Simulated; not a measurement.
Species: Kr3+. Configuration: [Ar] 3d10 4s1 4p3 4d1 (not the ground configuration). All-electron calculation, scalar-relativistic Kohn-Sham, PBE, spin-unpolarised, spherical densities, finite nucleus; Fermi nuclear charge, rms radius 4.1884 fm. Program: a radial shooting solver on a logarithmic mesh with Libxc functionals.

X-ray form factor f0, the Fourier transform of the density (f0(0) = 33):

sin(theta)/lambda (1/angstrom),f0 (electrons)
0.05,32.569
0.1,31.394
0.15,29.756
0.2,27.944
0.25,26.153
0.3,24.476
0.4,21.515
0.5,18.937
0.6,16.601
0.8,12.620
1,9.746
1.25,7.572
1.5,6.386
2,5.056

The run behind this needed 0.11 s on one thread of Intel Xeon Platinum 8375C. The host was shared with other jobs.
